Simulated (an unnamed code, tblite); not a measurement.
Removing and adding an electron: AlH2(NMe2) (C2H8AlN). Total charge 0; singlet. Geometry: PBE0-D4/def2-SVP. The unnamed code, gas phase; energy differences of separate SCF runs; the oxidised species was run as a doublet alone; the reduced species was run as a doublet alone.

Cartesian coordinates in Å:
```
Al 0.4214 1.4034 -1.1503
H 0.0352 1.2331 -2.6806
H 1.1499 2.6664 -0.5222
N 0.0166 0.0587 -0.0480
C 0.3092 0.0692 1.3643
C -0.6379 -1.1541 -0.4738
H -0.6096 -0.0246 1.9768
H 0.8089 1.0059 1.6564
H 0.9738 -0.7688 1.6544
H -0.8489 -1.1298 -1.5543
H -0.0172 -2.0502 -0.2744
H -1.6013 -1.3091 0.0515
```

The xTB rows come from tblite.

```csv
level,−HOMO (eV),vertical IE (eV),−LUMO (eV),vertical EA (eV),HOMO–LUMO gap (eV),IE − EA (eV),remarks
GFN1-xTB,9.70,13.25,5.67,2.67,4.03,10.58,–
GFN2-xTB,9.51,12.94,5.99,2.99,3.52,9.95,–
r2SCAN-D4/def2-TZVPD,5.46,–,1.21,-0.47,4.25,–,HOMO above zero (-1 doublet)
PBE0-D4/def2-TZVPD,6.46,–,0.82,-0.53,5.64,–,HOMO above zero (-1 doublet)
```

(1) Estimate the rows for PBE-D4/def2-TZVP, PBE-D4/def2-TZVPD, r2SCAN-D4/def2-TZVP, PBE0-D4/def2-TZVP.

## Answers

(1) 
| level | −HOMO (eV) | vertical IE (eV) | −LUMO (eV) | vertical EA (eV) | HOMO–LUMO gap (eV) | IE − EA (eV) | remarks |
| --- | --- | --- | --- | --- | --- | --- | --- |
| PBE-D4/def2-TZVP | 5.27 | 8.41 | 1.52 | – | 3.74 | – | – |
| PBE-D4/def2-TZVPD | 5.28 | – | 1.56 | -0.46 | 3.73 | – | HOMO above zero (-1 doublet) |
| r2SCAN-D4/def2-TZVP | 5.46 | 8.33 | 1.20 | – | 4.26 | – | – |
| PBE0-D4/def2-TZVP | 6.45 | 8.40 | 0.79 | – | 5.66 | – | – |

   A HOMO above zero means that the electron is unbound at that level or that self-interaction error raises the level; the energy of removing that electron tells which. Raw xTB energy differences between charge states are shifted by several eV; the methods need an empirical correction for them. A negative affinity means that the extra electron isn't bound; its size then hangs on the basis.

Run times (inputs of 12 atoms), wall time on Arm Neoverse V1: PBE0-D4/def2-TZVP single point in the unnamed code (2 runs), 2.7 to 3.1 s each on 4 threads; PBE0-D4/def2-TZVPD single point in the unnamed code (2 runs), 2.6 to 7.5 s each on 4 threads; r2SCAN-D4/def2-TZVPD single point in the unnamed code (2 runs), 4.1 to 9.5 s each on 4 threads. The times give a sense of scale, and aren't a controlled comparison. The hosts were shared with other jobs. The unnamed code was a development build.
